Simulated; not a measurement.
Ionisation of neutral berkelium, [Rn] 5f9 7s2, to [Rn] 5f9 7s1 as the strength of local exchange is varied. Method: scalar-relativistic Kohn-Sham, Slater X-alpha exchange (alpha = 2/3 is LDA exchange), no correlation, spin-polarised, spherical densities, point nucleus; open shells are filled with parallel spins first (spin-orbit coupling, left out, can overturn this in heavy ions); computed with a radial shooting solver on a logarithmic mesh with Libxc functionals.

\begin{tabular}{lrrrrr}
alpha & E(Bk) (hartree) & exchange (hartree) & IE (eV) & -e of the level emptied (eV) & <r> of it (bohr) \\ \hline
0.653 & -32041.3011 & -484.0849 & 5.280 & 3.070 (7s) & 4.156 \\
0.667 & -32051.7759 & -494.6357 & 5.338 & 3.129 (7s) & 4.140 \\
0.69 & -32068.9924 & -511.9847 & 5.434 & 3.228 (7s) & 4.115 \\
0.743 & -32108.7026 & -552.0358 & 5.662 & 3.465 (7s) & 4.056 \\
0.771 & -32129.7026 & -573.2359 & 5.786 & 3.594 (7s) & 4.025 \\
0.923 & -32243.9563 & -688.8176 & 6.492 & 4.338 (7s) & 3.864 \\
0.969 & -32278.6173 & -723.9608 & 6.715 & 4.577 (7s) & 3.818 \\
\end{tabular}

NIST Atomic Spectra Database: 6.198 eV (measured). The Delta-SCF value meets it near alpha = 0.86. Open shells are spherical and high-spin; term and fine-structure splittings are not resolved. Spin-orbit splitting is averaged out at the scalar-relativistic level.

Cost: 14 timed runs behind this took 0.39 to 0.55 s of wall time each (median 0.41 s), on one thread (processor not recorded).
